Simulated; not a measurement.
Pulling on the Ge1–H2 bond in FGeH (SMILES [F][GeH]) (multiplicity 1 held, fragments rigid). Energies count from the point at 1.615 Å.
Geometry at that point (charge 0, multiplicity 1):
```xyz
3

Ge    -0.1137    -0.2269     0.2808
H     -0.9845    -1.0535    -0.7992
F      0.5137     0.9238    -0.9095
```

R- and RO- levels are restricted; in cc, def2 and unpolarised 6-31G sets they are followed outwards from rest. Unrestricted levels (U-) break spin symmetry where that is lower. Levels need not reach the same state.

Frozen-core correlation. Filled d and f shells under p-block atoms count as core.

Run with an electronic-structure code (Gaussian basis) for Hartree–Fock, density functionals and correlated methods. Values without a source in brackets are computed.

Problem. One of these levels gives 76.24 kcal/mol for the energy at R = 5.168 Å. Which one is it?
A) U-MP2/cc-pVDZ
B) R-CCSD/cc-pVDZ
C) U-HF/cc-pVDZ
D) R-SCS-MP2/cc-pVDZ

Solution. B, R-CCSD/cc-pVDZ. The others give 50.74 (U-HF/cc-pVDZ), 64.42 (U-MP2/cc-pVDZ), 84.25 (R-SCS-MP2/cc-pVDZ). With the bond pulled this far, CCSD on a closed-shell reference ends too high: its 76.24 kcal/mol reflects a failure of the method and is not the bond's true energy.

Doubts at one or more of the structures used: a spin-contaminated determinant (U-HF/cc-pVDZ, U-MP2/cc-pVDZ); a restricted determinant that unrestricted orbitals would lower (R-SCS-MP2/cc-pVDZ, R-CCSD/cc-pVDZ); other coupled-cluster roots lie near (R-CCSD/cc-pVDZ); T1 above 0.05 (R-CCSD/cc-pVDZ).

The program is a quantum-chemistry and plane-wave code.
